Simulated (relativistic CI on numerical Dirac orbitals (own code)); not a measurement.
Calculated at this level of theory: Dirac-Coulomb-Breit CI, orbitals from a KLI potential per configuration, model QED, unscaled Slater integrals (own radial code, finite nucleus).

The strongest absorption lines from the ground level of an ion, among the configurations computed and to levels below about 324 eV (vacuum wavelength in nm, gf): 4.5290 (27), 5.6161 (0.22), 6.0652 (0.4), 7.5374 (1.2), 7.6995 (3.1), 7.9146 (0.33), 10.657 (1.7), 14.347 (3.4).

Task: Which ion is it?
A. Og XXI
B. Og XIX
C. Og XVII
D. Lv XVII

Result: B. Og XIX has 100 electrons and the ground level 5f14 6s2 6p6 1S_0; the strongest line goes to 5f13 6s2 6p6 5g 1P°_1. The pattern of lines fixes the number of electrons, and along that sequence the line energies rise steadily with the charge (about as its square where n changes within one kind of shell, about linearly where n is kept but much faster in heavy ions where fine structure, which grows about as Z⁴, sets the gap, and irregularly where shells cross), which fixes Z. Configurations outside the model, such as inner-shell arrays, can give stronger lines. At this charge energies of transitions that change n are usually good to better than 1 %, and those within a shell (Δn = 0) to a few per cent.

LS names give the leading component of a level, which can be under half, so a name can repeat, a term be missing and a line seem to break the LS rules.

The calculation behind this needed 2.2 s of wall time on one thread of Arm Neoverse N1. The host was shared with other jobs.
